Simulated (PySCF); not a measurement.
## Frontier orbitals and the lowest excitations

Mo(py)(CO)5, C10H5MoNO5 (singlet state).
Structure used (PBE0-D3(BJ)/def2-SVP), in Å, numbered top down from 1:
```
atom  x, y, z in Å
Mo1   -0.017    0.001   -1.685
N2    -0.004   -0.005    0.600
C3     0.780   -0.850    1.285
C4     0.821   -0.886    2.674
C5     0.015   -0.010    3.395
C6    -0.801    0.869    2.688
C7    -0.779    0.838    1.299
H8     1.400   -1.524    0.691
H9     1.480   -1.597    3.174
H10    0.022   -0.012    4.487
H11   -1.454    1.578    3.200
H12   -1.407    1.514    0.716
C13   -0.030    0.003   -3.665
O14   -0.037    0.005   -4.816
C15    2.024    0.024   -1.733
O16    3.168    0.039   -1.795
C17   -2.059   -0.015   -1.700
O18   -3.204   -0.019   -1.746
C19   -0.027    2.042   -1.728
O20   -0.041    3.186   -1.792
C21   -0.011   -2.040   -1.724
O22   -0.004   -3.185   -1.783
```

Theory: PySCF, TDDFT CAM-B3LYP/def2-SVPD, vertical, gas phase, core orbitals frozen in the response, def2 core potentials past Kr. Spin–orbit coupling is left out.

Kohn–Sham orbitals with the atoms that hold most of them (Löwdin shares over 4%, at most four atoms; ? is withheld):

```
orbital  ε (eV)                               atoms
 HOMO-3   -9.95      C7 21%, C3 21%, C4 20%, C6 20%
 HOMO-2   -7.64     Mo1 51%, C21 6%, C15 6%, C19 6%
 HOMO-1   -7.31     Mo1 54%, C13 8%, O14 8%, C19 4%
   HOMO       ?                                   ?
   LUMO   -1.05                                   ?
 LUMO+1   -0.71  C21 11%, C19 11%, C17 11%, C15 11%
 LUMO+2   -0.54      C4 16%, C6 16%, C7 15%, C3 15%
```

Which atoms hold the HOMO, and with what shares?

Mo1 (bonded to 5 C and N) 52%; C13 (bonded to Mo and O) 8%; O14 (bonded to C) 8%; C15 (bonded to Mo and O) 4%. By element: molybdenum 52%, carbon 12% or more, oxygen 8% or more.

Give the leading atoms of the LUMO.

C5 (bonded to 2 C and H) 23%; N2 (bonded to 2 C and Mo) 22%; C3 (bonded to C, N and H) 11%; C7 (bonded to C, N and H) 11%. By element: carbon 46% or more, nitrogen 22%.

What is the HOMO energy, and the HOMO–LUMO gap?

ε(HOMO) = -7.20 eV; the gap is 6.15 eV (0.2260 hartree).

How does S1 compare with the orbital gap of 6.15 eV?

S1 is at 3.23 eV (f = 0.016), 2.92 eV below the gap, made of HOMO→LUMO+1 (86%), HOMO-2→LUMO+4 (11%). Its leading pair isn't HOMO and LUMO; the energies of that pair differ by 6.50 eV. 

Give energy, strength and leading configuration of S1, S2 and S3, and follow the Löwdin shares of the leading atoms from the occupied to the empty orbital.

- S1 (3.23 eV, f 0.016), HOMO→LUMO+1 (86%): Mo1 52% → at most 11%, C13 8% → at most 11%, C21 at most 5% → 11%, C19 at most 5% → 11%; the Löwdin share of molybdenum is 52% in HOMO and at most 11% in LUMO+1
- S2 (3.29 eV, f 0.015), HOMO-1→LUMO+1 (86%): Mo1 54% → at most 11%, C13 8% → at most 11%, C21 at most 5% → 11%, C19 4% → 11%; the Löwdin share of molybdenum is 54% in HOMO-1 and at most 11% in LUMO+1
- S3 (3.34 eV, f 0.0008), HOMO-2→LUMO+1 (90%): Mo1 51% → at most 11%, C21 6% → 11%, C19 6% → 11%; the Löwdin share of molybdenum is 51% in HOMO-2 and at most 11% in LUMO+1

Time: 4.0 min wall, 8.6 min CPU (with the writing of density and orbital grids); peak memory 4.1 GiB. Hardware: an Intel Xeon Platinum 8488C with 2 threads (shared host).
